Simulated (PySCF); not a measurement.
## Finite-field polarisability of Cl(2+) (chlorine, charge +2)

[Ne] 3s2 3p3, high-spin 4S determinant. Computed with PySCF 2.14 in dyall-av3z, with the spin-free X2C one-electron Hamiltonian (Gaussian nucleus). Frozen: [Ne]. Energy changes in a uniform field (μhartree):

```csv
axis,F (au),HF,MP2,CCSD,CCSD(T)
x,0.0058,-99.293,-95.661,-95.446,-95.340
x,0.0116,-397.200,-382.680,-381.825,-381.400
```

Derive α along x at CCSD(T) from the two fields.

With ΔE = −αF²/2 − γF⁴/24, α = −(16 ΔE(F) − ΔE(2F))/(6F²) = 5.668 bohr³.

And the mean polarisability at each level?

HF 5.903, MP2 5.687, CCSD 5.674, CCSD(T) 5.668 bohr³.
